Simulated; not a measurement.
Cu(pzH)(SiH3) (C3H7CuN2Si), relaxed as a singlet with RKS r2SCAN-D4/def2-SVP, starting from the GFN2-xTB geometry. Force threshold 0.02 eV/Å.

Start:

```csv
atom,x (Å),y (Å),z (Å)
C1,1.2970,0.4063,-1.1613
C2,2.1045,1.5430,-1.0896
C3,1.6667,2.2278,0.0208
Cu4,-0.9114,-0.9229,0.2357
N5,0.4251,0.4035,-0.1594
N6,0.6587,1.5135,0.5506
Si7,-2.5145,-2.5011,0.7356
H8,1.3159,-0.3850,-1.8844
H9,2.8929,1.8173,-1.7577
H10,1.9975,3.1498,0.4532
H11,0.1104,1.7274,1.3708
H12,-2.6303,-3.7116,-0.1225
H13,-3.9466,-2.0961,0.7446
H14,-2.4661,-3.1720,2.0635
```

```json
{"step": "1", "energy (eV)": "-58705.5507", "largest force component (eV/Å)": "1.156", "SCF passes": "20"}
{"step": "2", "energy (eV)": "-58705.6559", "largest force component (eV/Å)": "0.375", "SCF passes": "22"}
{"step": "3", "energy (eV)": "-58705.6667", "largest force component (eV/Å)": "0.130", "SCF passes": "23"}
{"step": "4", "energy (eV)": "-58705.6677", "largest force component (eV/Å)": "0.059", "SCF passes": "23"}
{"step": "5", "energy (eV)": "-58705.6680", "largest force component (eV/Å)": "0.041", "SCF passes": "23"}
{"step": "6", "energy (eV)": "-58705.6685", "largest force component (eV/Å)": "0.030", "SCF passes": "22"}
{"step": "7", "energy (eV)": "-58705.6688", "largest force component (eV/Å)": "0.032", "SCF passes": "22"}
{"step": "8", "energy (eV)": "-58705.6688", "largest force component (eV/Å)": "0.016", "SCF passes": "23"}
```

Force components are those of the run's own axes.

End:

Cartesian coordinates in Å:
```
C 1.314 0.391 -1.190
C 2.103 1.552 -1.088
C 1.630 2.208 0.039
Cu -0.924 -0.979 0.216
N 0.419 0.338 -0.194
N 0.628 1.447 0.538
Si -2.512 -2.475 0.757
H 1.346 -0.408 -1.930
H 2.909 1.872 -1.745
H 1.924 3.141 0.516
H 0.051 1.614 1.356
H -2.583 -3.679 -0.151
H -3.925 -1.942 0.744
H -2.380 -3.081 2.133
```

By distances, no bond broke or formed. The bond that changes most is Cu4–Si7, from 2.30 to 2.25 Å (atoms count from 1).

No frequencies were taken in this run, so the end may be a saddle point.

It took 41 s on 4 threads of Arm Neoverse N1 on a shared host.
